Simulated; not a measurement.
Reactions of `[OH][SnH2][SeH]`.

Isolated molecules relaxed with PBE0-D4/def2-TZVP; ΔE leaves out vibrations. CBS: MP2 limit from def2 TZ/QZ plus the TZ coupled-cluster correction, frozen cores. This one scheme is used for every species. DFT in def2-TZVPP. B3LYP here is the variant with VWN-RPA as its local correlation; programs differ in this. def2 core potentials past Kr. For Mo, Se, Sn outer-core shells are correlated without core-valence functions, which leaves a few kJ/mol of doubt a bond. Scalar relativity is left out up to krypton. Each species was taken in one conformer, which may not be the lowest.

```json
{"reaction": "`[OH][SnH2][SeH]` + `C[O][SnH3]` → `[SeH][SnH3]` + `C[O][SnH2][OH]`", "CCSD(T)/CBS(def2) (kcal/mol)": "?"}
{"reaction": "`[OH][SnH2][SeH]` + dimethylamine → `C[N](C)[SnH2][OH]` + H₂Se", "CCSD(T)/CBS(def2) (kcal/mol)": "20.3"}
{"reaction": "`[OH][SnH2][SeH]` + `C[SiH2]N` → `N[SiH2]C[SeH]` + `[OH][SnH3]`", "CCSD(T)/CBS(def2) (kcal/mol)": "32.0"}
{"reaction": "`[OH][SnH2][SeH]` + `[CH3][Mo](=[O])(=[O])[F]` → `[CH3][SnH2][SeH]` + `[O]=[Mo](=[O])([OH])[F]`", "CCSD(T)/CBS(def2) (kcal/mol)": "-14.0"}
{"reaction": "`[OH][SnH2][SeH]` + `O[SiH]1CS1` → `[SeH][SiH]1CS1` + `[OH][SnH2][OH]`", "CCSD(T)/CBS(def2) (kcal/mol)": "?"}
{"reaction": "`[OH][SnH2][SeH]` + `C[O][Al]([F])[SH]` → `[SH][SnH2][SeH]` + `C[O][Al]([OH])[F]`", "CCSD(T)/CBS(def2) (kcal/mol)": "-14.4"}
{"reaction": "`[OH][SnH2][SeH]` + HCl → `[Cl][SnH2][SeH]` + H₂O", "CCSD(T)/CBS(def2) (kcal/mol)": "-17.2"}
{"reaction": "`[OH][SnH2][SeH]` + `CO[SiH2]CS` → `SC[SiH2][SeH]` + `C[O][SnH2][OH]`", "CCSD(T)/CBS(def2) (kcal/mol)": "?"}
{"reaction": "`[OH][SnH2][SeH]` + H₂Se → `[SeH][SnH2][SeH]` + H₂O", "CCSD(T)/CBS(def2) (kcal/mol)": "-14.8"}
{"reaction": "`[OH][SnH2][SeH]` + `C[SiH]1CO1` → `C[Si]1([SeH])CO1` + `[OH][SnH3]`", "CCSD(T)/CBS(def2) (kcal/mol)": "4.1"}
```

Q: Fill in the missing values. (Estimate.)

A: The calculation gave: `[OH][SnH2][SeH]` + `C[O][SnH3]` → `[SeH][SnH3]` + `C[O][SnH2][OH]`: -0.1 kcal/mol; `[OH][SnH2][SeH]` + `O[SiH]1CS1` → `[SeH][SiH]1CS1` + `[OH][SnH2][OH]`: +21.2 kcal/mol; `[OH][SnH2][SeH]` + `CO[SiH2]CS` → `SC[SiH2][SeH]` + `C[O][SnH2][OH]`: +23.5 kcal/mol.

Largest T1 diagnostic: 0.025, for `[O]=[Mo](=[O])([OH])[F]`.

Wall-clock times of runs on species here (2 to 14 atoms): PBE0-D4/def2-TZVPP single point (27 runs), 0.2 to 16 s each on 2 to 4 threads, plus one NVIDIA H100 GPU for one of the runs; PBE0-D4/def2-TZVP relaxation (27 runs), 0.65 s to 2.5 min each on 2 to 4 threads, plus one NVIDIA H100 GPU for 3 of the runs; CCSD(T)/def2-TZVPP single point (27 runs), 0.25 s to 7 min each on 2 to 4 threads, plus one NVIDIA H100 GPU for 4 of the runs; PBE0-D4/def2-TZVP vibrational analysis (21 runs), 0.8 s to 4 min each on 2 to 4 threads. They ran on various AMD EPYC, Arm Neoverse and Intel Xeon processors (where recorded). Some hosts and some GPUs were shared with other jobs. The program was a development build.
